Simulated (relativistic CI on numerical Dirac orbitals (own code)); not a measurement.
**Mt CVI: computed level list**

Computed by Dirac-Coulomb-Breit CI, KLI orbitals optimised for each configuration, QED by a radiative potential, unscaled Slater integrals (own radial code, finite nucleus).

Configurations in the expansion (outside the closed core 1s2): 2s², 2s2p, 2p², 2p3s, 2p3p, 2s3s, 2s3p, 2s3d, 2s4s, 2s4p, 2s4d, 2s4f, 3s², 3s3p, 3p². Levels of other configurations are missing.

| No. | Configuration | Term | J | E (eV) | % | Landé g | Lifetime (s) |
| --- | --- | --- | --- | --- | --- | --- | --- |
| 1 | 2s² | ¹S | 0 | 0.0 | 98 |  |  |
| 2 | 2s2p | ³P° | 0 | 311.2 | 100 |  |  |
| 3 | 2s2p | ³P° | 1 | 350.8 | 68 | 1.206 | 1.17e-10 |
| 4 | 2p² | ³P | 0 | 879.4 | 66 |  | 6.59e-12 |
| 5 | 2s2p | ³P° | 2 | 10227.8 | 100 | 1.405 | 2.52e-13 |
| 6 | 2s2p | ¹P° | 1 | 10389.7 | 68 | 1.091 | 1.11e-15 |
| 7 | 2p² | ³P | 1 | 10697.6 | 100 | 1.429 | 1.47e-15 |
| 8 | 2p² | ¹D | 2 | 10707.5 | 66 | 1.072 | 1.52e-15 |
| 9 | 2p² | ³P | 2 | 20667.0 | 66 | 1.248 | 7.49e-16 |
| 10 | 2p² | ¹S | 0 | 20786.8 | 67 |  | 7.16e-16 |
| 11 | 2s3s | ³S | 1 | 29250.2 | 100 | 1.908 | 3.88e-16 |
| 12 | 2s3s | ¹S | 0 | 29327.7 | 99 |  | 4.61e-16 |
| 13 | 2s3p | ³P° | 1 | 29383.3 | 66 | 1.240 | 2.93e-16 |
| 14 | 2s3p | ³P° | 0 | 29393.0 | 100 |  | 2.89e-14 |
| 15 | 2p3s | ³P° | 0 | 29621.8 | 100 |  | 4.95e-16 |
| 16 | 2p3s | ³P° | 1 | 29624.7 | 66 | 1.241 | 4.24e-16 |
| 17 | 2p3p | ³D | 1 | 29681.0 | 74 | 0.572 | 1.91e-16 |
| 18 | 2p3p | ³P | 0 | 29811.1 | 66 |  | 1.84e-16 |
| 19 | 2s3p | ³P° | 2 | 32337.3 | 100 | 1.440 | 6.59e-15 |
| 20 | 2s3p | ¹P° | 1 | 32351.6 | 67 | 1.152 | 4.66e-16 |
| 21 | 2s3d | ³D | 1 | 32385.2 | 100 | 0.487 | 9.87e-17 |
| 22 | 2s3d | ³D | 2 | 32386.3 | 62 | 1.043 | 9.37e-17 |
| 23 | 2p3p | ³D | 2 | 32680.6 | 50 | 1.105 | 7.40e-16 |
| 24 | 2p3p | ³P | 1 | 32684.0 | 50 | 1.485 | 6.39e-16 |
| 25 | 2s3d | ³D | 3 | 33013.2 | 100 | 1.283 | 1.23e-16 |
| 26 | 2s3d | ¹D | 2 | 33038.5 | 62 | 1.045 | 1.21e-16 |
| 27 | 2s4s | ³S | 1 | 38978.9 | 100 | 1.921 | 6.06e-16 |
| 28 | 2s4s | ¹S | 0 | 39006.4 | 100 |  | 6.52e-16 |
| 29 | 2s4p | ³P° | 1 | 39029.5 | 67 | 1.253 | 4.54e-16 |
| 30 | 2s4p | ³P° | 0 | 39032.5 | 100 |  | 1.19e-15 |
| 31 | 2p3s | ³P° | 2 | 39637.6 | 100 | 1.424 | 4.60e-16 |
| 32 | 2p3s | ¹P° | 1 | 39654.1 | 67 | 1.075 | 2.86e-16 |
| 33 | 2p3p | ³D | 2 | 39745.4 | 49 | 1.091 | 1.72e-16 |
| 34 | 2p3p | ³P | 1 | 39748.5 | 50 | 1.407 | 1.74e-16 |
| 35 | 2s4p | ³P° | 2 | 40248.4 | 100 | 1.452 | 4.11e-15 |
| 36 | 2s4p | ¹P° | 1 | 40254.1 | 67 | 1.173 | 7.23e-16 |
| 37 | 2s4d | ³D | 1 | 40266.7 | 100 | 0.506 | 2.20e-16 |
| 38 | 2s4d | ³D | 2 | 40267.7 | 62 | 1.054 | 2.19e-16 |
| 39 | 2s4d | ³D | 3 | 40535.7 | 100 | 1.295 | 2.80e-16 |
| 40 | 2s4d | ¹D | 2 | 40545.2 | 62 | 1.063 | 2.73e-16 |
| 41 | 2s4f | ³F° | 3 | 40545.7 | 58 | 1.009 | 5.10e-16 |
| 42 | 2s4f | ³F° | 2 | 40547.8 | 100 | 0.665 | 5.10e-16 |
| 43 | 2s4f | ³F° | 4 | 40670.9 | 100 | 1.217 | 5.49e-16 |
| 44 | 2s4f | ¹F° | 3 | 40673.5 | 58 | 1.031 | 5.51e-16 |
| 45 | 2p3p | ³D | 3 | 42676.5 | 100 | 1.273 | 4.36e-16 |
| 46 | 2p3p | ¹P | 1 | 42679.5 | 55 | 1.276 | 4.32e-16 |
| 47 | 2p3p | ³P | 2 | 42732.9 | 66 | 1.271 | 4.28e-16 |
| 48 | 2p3p | ¹S | 0 | 42785.1 | 67 |  | 4.18e-16 |

Energies count from the lowest computed level; ° marks odd parity; lifetimes are radiative, by E1, M1, E2, M2 decay to levels of this space only; some are left blank where a channel outside the calculation adds to the decay or the decay crosses a small, uncertain gap.

The mean weight of the leading LS term, summed over parents, in these 48 levels is 79 %, and that of the leading jj configuration (from the same eigenvectors) 100 %, so jj coupling describes them better and the LS labels are nominal.

At this charge energies of transitions that change n are usually good to better than 1 %, and those within a shell (Δn = 0) to a few per cent.

LS names give the leading component of a level, which can be under half, so a name can repeat, a term be missing and a line seem to break the LS rules.

The calculation behind this needed 0.68 s (wall time) on one thread (processor not recorded).
